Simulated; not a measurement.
Results of a calculation; reference values are marked as such.
Eu I, configuration [Xe] 4f7 6s2.

Level of theory: non-relativistic Kohn-Sham, exchange-only B88, spin-polarised, spherical densities, point nucleus; open shells are filled with parallel spins first (spin-orbit coupling, left out, can overturn this in heavy ions); relativity is left out, which matters for an element this heavy (a radial shooting solver on a logarithmic mesh with Libxc functionals).

Energy parts (eV):
part                  energy
total             -283649.77
kinetic            283649.77
electron-nucleus  -673261.00
Hartree            112239.39
exchange            -6277.93

Orbitals (lengths in bohr, moments of r in powers of bohr; <r^-3> diverges for s and p1/2):
orbital,occ.,eigenvalue (eV),<r^4>,<r^-3>,<r^2>
1s up,1,-45549.51,1.517e-06,-,0.0007753
1s down,1,-45549.51,1.517e-06,-,0.0007753
2s up,1,-7220.192,0.0002572,-,0.01235
2s down,1,-7220.118,0.0002571,-,0.01235
2p up,3,-6863.271,0.0001642,8512,0.009192
2p down,3,-6863.230,0.0001642,8512,0.009192
3s up,1,-1580.597,0.009685,-,0.08041
3s down,1,-1577.570,0.009643,-,0.08024
3p up,3,-1422.286,0.008898,1720,0.07541
3p down,3,-1419.523,0.008853,1725,0.07522
3d up,5,-1127.077,0.006488,293.2,0.06049
3d down,5,-1125.079,0.006441,294.0,0.06029
4s up,1,-308.1402,0.2406,-,0.4068
4s down,1,-301.8995,0.2409,-,0.4069
4p up,3,-246.8151,0.2776,376.7,0.4308
4p down,3,-240.5844,0.2784,375.9,0.4311
4d up,5,-137.8193,0.4025,53.74,0.4971
4d down,5,-131.6194,0.4078,53.54,0.4990
5s up,1,-39.3238,8.723,-,2.416
5s down,1,-36.2758,9.645,-,2.531
5p up,3,-23.0437,15.54,49.76,3.138
5p down,3,-20.6710,17.94,45.08,3.350
4f up,7,-6.8468,3.535,7.463,1.071
6s up,1,-2.9161,905.0,-,23.61
6s down,1,-2.7060,1073,-,25.68
4f down,0,-1.4063,11.21,6.914,1.462

The highest occupied level is 6s down at -2.706 eV. Summed over all electrons, <r^2> = 90.88 bohr^2, which gives a Langevin (diamagnetic) susceptibility term of -72 x 10^-6 cm^3/mol.

Cost: the calculation behind this took 0.2 s of wall time on one thread (processor not recorded).
